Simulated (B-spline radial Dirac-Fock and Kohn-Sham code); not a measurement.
# EELS cross sections of the Md M2 (3p1/2) edge

System: atomic mendelevium in the configuration [Rn] 5f13 7s2. Method: the first Born approximation with generalised oscillator strengths from a Dirac-Hartree-Slater potential (longitudinal and transverse terms; continuum final states only, so no white lines or fine structure). Computed with a radial atomic solver. The edge is taken at 7010.2 eV (orbital energy of the model).

Generalised oscillator strength df/dE of the whole subshell in 10⁻³ per eV, against momentum transfer:

```
q (1/a₀)  10 eV above  20 eV above  30 eV above  150 eV above
  0.0400        0.119        0.115        0.114         0.111
  0.0695        0.119        0.115        0.114         0.111
   0.121        0.119        0.115        0.114         0.111
   0.210        0.119        0.115        0.114         0.111
   0.365        0.119        0.115        0.114         0.111
   0.634        0.119        0.116        0.114         0.111
    1.10        0.119        0.116        0.115         0.112
    1.91        0.118        0.117        0.116         0.113
    3.33        0.116        0.119        0.120         0.118
    5.78        0.111        0.125        0.130         0.132
    10.0        0.100        0.134        0.148         0.158
    17.5       0.0820        0.118        0.133         0.149
    30.3       0.0282       0.0360       0.0392        0.0433
```

As q goes to zero the values tend to the optical oscillator strength. At 150 eV above the edge the largest value on this grid is at q = 10.0 per a₀; a free electron at rest would take up the loss of 7160 eV at q = 22.9 per a₀, where the Bethe ridge forms once the loss is well above the edge energy.
